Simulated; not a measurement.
Isolated molecules relaxed with PBE0-D4/def2-TZVP; ΔE leaves out vibrations. CBS: MP2 limit from def2 TZ/QZ plus the TZ coupled-cluster correction, frozen cores. DFT in def2-TZVPP. B3LYP here is the variant with VWN-RPA as its local correlation; programs differ in this. For Ge outer-core shells are correlated without core-valence functions, which leaves a few kJ/mol of doubt a bond. Scalar relativity is left out up to krypton. Each species was taken in one conformer, which may not be the lowest.

`Cl[SiH2][O][GeH2][Cl]` + `BC[SiH2]O` → `B[CH2][GeH2][Cl]` + `O[SiH2]O[SiH2]Cl`  (redistribution)

```tsv
level	ΔE (kcal/mol)	difference from CCSD(T)/CBS
PBE-D4	-15.4	2.4
r2SCAN-D4	-16.5	1.3
B3LYP-D4	-17.0	0.8
ωB97X-V	-16.2	1.6
ωB97M-V	-16.7	1.1
B2PLYP	-17.2	0.6
PBE	-15.5	2.3
B3LYP	-17.1	0.7
HF/def2-TZVPP	-18.0	-0.2
CCSD(T)/def2-TZVPP	-17.2	0.6
HF/def2-QZVPP	-18.0	-0.2
MP2/def2-QZVPP	-18.0	-0.2
SCS-MP2/def2-QZVPP	-17.6	0.2
HF/CBS(def2)	-18.0	-0.2
MP2/CBS(def2)	-18.3	-0.5
CCSD/CBS(def2)	-18.2	-0.4
CCSD(T)/CBS	-17.8	0
```

Largest T1 diagnostic among the species: 0.011.

From PBE to PBE0 (25 % exact exchange), in def2-TZVPP and without D4, ΔE moves by −0.9 kcal/mol.

CCSD(T)/CBS has its own doubt, a few kJ/mol and more with outer-core shells, so smaller differences from it don't rank the levels.

Wall times of runs on species here (9 to 11 atoms): PBE-D4/def2-TZVPP single point (4 runs), 2.6 to 3.6 s each; CCSD(T)/def2-TZVPP single point (4 runs), 2.6 to 5.3 min each. They ran on 2 to 4 threads of various AMD EPYC and Arm Neoverse processors (where recorded). Some hosts were shared with other jobs. The program was a development build.
